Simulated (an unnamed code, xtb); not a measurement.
Species: CaCl2, net charge 0, triplet state. SMILES of the parent species: [Cl][Ca][Cl]
Coordinates optimised at B3LYP-D3(BJ)/def2-TZVP (unnamed code):
```
Ca
Cl 1 2.6455
Cl 1 2.6455 2 60.89
```
Charge 0, spin multiplicity 3.

Harmonic wavenumbers from GFN2-xTB (xtb, at its own minimum), cm⁻¹: 120, 177, 237.

Question: Give the harmonic wavenumbers at B3LYP-D3(BJ)/def2-TZVP (unnamed code, finite differences of forces, unscaled).

Answer: 196, 202, 294 cm⁻¹. Zero-point energy 1.0 kcal/mol.

Question: From these and the geometry, give the ideal-gas thermochemistry at 298.15 K and 1 atm (rigid rotor, harmonic oscillator).

Answer: Point group C2v, rotational symmetry number 2. Rotational constants 3.967, 3.794, 1.939 GHz. S(trans) 40.03, S(rot) 25.42, S(vib) 5.73, S(elec, spin only) 2.18, S 73.4 cal/(mol K). H(298) - H(0) 3.34 kcal/mol; G - E(el) -17.5 kcal/mol.
